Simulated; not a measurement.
Neutral livermorium, configuration [Rn] 5f14 6d10 7s2 7p4 (a chosen configuration; the ground configuration is not known). All-electron calculation, Dirac Kohn-Sham, exchange-only PBE, spin-unpolarised, spherical densities, point nucleus; open shells fill j = l - 1/2 first. Program: a radial shooting solver on a logarithmic mesh with Libxc functionals. Some entries of the table are withheld. Estimate them.

| orbital | occ. | eigenvalue (Ry) | <1/r> (bohr^-1) | <r^2> (bohr^2) |
|---|---|---|---|---|
| 1s1/2 | 2 | -15698.10 | 215.8 | 0.0001205 |
| 2s1/2 | 2 | -3251.639 | 58.53 | 0.001705 |
| 2p1/2 | 2 | -3148.429 | 57.90 | 0.001087 |
| 2p3/2 | 4 | -2159.814 | 29.99 | 0.002243 |
| 3s1/2 | 2 | -877.8930 | 19.97 | 0.01145 |
| 3p1/2 | 2 | -833.3053 | 19.71 | 0.01001 |
| 3p3/2 | 4 | -592.3650 | 12.28 | 0.01604 |
| 3d3/2 | 4 | -532.9018 | 12.18 | 0.01168 |
| 3d5/2 | 6 | -494.2469 | 11.21 | 0.01318 |
| 4s1/2 | 2 | -255.6259 | 8.351 | 0.05163 |
| 4p1/2 | 2 | -234.7576 | 8.175 | 0.05016 |
| 4p3/2 | 4 | -165.2654 | 5.669 | 0.07416 |
| 4d3/2 | 4 | -136.0980 | 5.502 | 0.06991 |
| 4d5/2 | 6 | -125.4916 | 5.152 | 0.07652 |
| 4f5/2 | 6 | -87.32412 | 4.944 | (1) |
| 4f7/2 | 8 | -84.16698 | 4.814 | (2) |
| 5s1/2 | 2 | -69.07977 | 3.832 | 0.1973 |
| 5p1/2 | 2 | -59.83037 | 3.694 | 0.2046 |
| 5p3/2 | 4 | -39.40475 | 2.729 | 0.2976 |
| 5d3/2 | 4 | -26.90810 | 2.531 | 0.3302 |
| 5d5/2 | 6 | -24.13436 | 2.386 | 0.3612 |
| 6s1/2 | 2 | -13.91482 | 1.728 | 0.7829 |
| 6p1/2 | 2 | -10.46790 | 1.605 | 0.8832 |
| 5f5/2 | 6 | -9.21770 | (3) | 0.4663 |
| 5f7/2 | 8 | -8.59225 | (4) | 0.4884 |
| 6p3/2 | 4 | -5.80646 | 1.195 | 1.376 |
| 6d3/2 | 4 | -1.96946 | 0.9554 | 2.128 |
| 6d5/2 | 6 | -1.56449 | 0.8866 | 2.447 |
| 7s1/2 | 2 | -1.44611 | 0.6680 | 4.353 |
| 7p1/2 | 2 | (5) | 0.5450 | 6.508 |
| 7p3/2 | 2 | (6) | 0.3518 | 15.34 |

Answer. 
(1) 4f5/2 <r^2> (bohr^2): 0.06468
(2) 4f7/2 <r^2> (bohr^2): 0.06754
(3) 5f5/2 <1/r> (bohr^-1): 2.043
(4) 5f7/2 <1/r> (bohr^-1): 1.990
(5) 7p1/2 eigenvalue (Ry): -0.65662
(6) 7p3/2 eigenvalue (Ry): -0.21690

The run behind this took 0.34 s (wall time) on one thread (processor not recorded).
